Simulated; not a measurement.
Someone proposes this structure and relaxes it. Ge2H5O (charge -1), drawn as [GeH2-][O][GeH3].

```xyz
8

O      0.2363    -0.6020    -1.0604
Ge     1.6959     0.3328    -0.5914
Ge    -1.0984    -0.2713     0.0512
H      2.5035    -0.5514     0.4035
H      1.2453     1.6121     0.1517
H     -2.1140    -1.4486    -0.0796
H     -0.6588    -0.1031     1.5146
H     -1.8098     1.0315    -0.3897
```
Charge -1, spin multiplicity 1.

**Question.** Where does a relaxation with PBE0/def2-TZVPD, restricted as run take it?

**Answer.** After 23 energy evaluations the energy has fallen by 16.7 kcal/mol and the intended bonds are there. The end point (Cs): minimum.

Final geometry:
```xyz
8

O      0.2554    -0.6782    -0.9882
Ge     1.9379     0.2076    -0.7764
Ge    -1.0557    -0.3618     0.1082
H      2.0612    -0.0265     0.8312
H      1.3251     1.6975    -0.5332
H     -2.2887    -1.2274    -0.3127
H     -0.7198    -0.7340     1.5792
H     -1.5154     1.1228     0.0920
```

Another start of this set ends 12.0 kcal/mol lower at this level ([OH][GeH2][GeH2-]; C1). Bonds are judged by distance (1.2 times the sum of covalent radii, 1.32 for bridging hydrogen, 1.5 where pieces are held stiffly; atoms across a flat four-ring of two O, N, S or halogen bridges, and doubly bridged s-block atoms, are not joined).
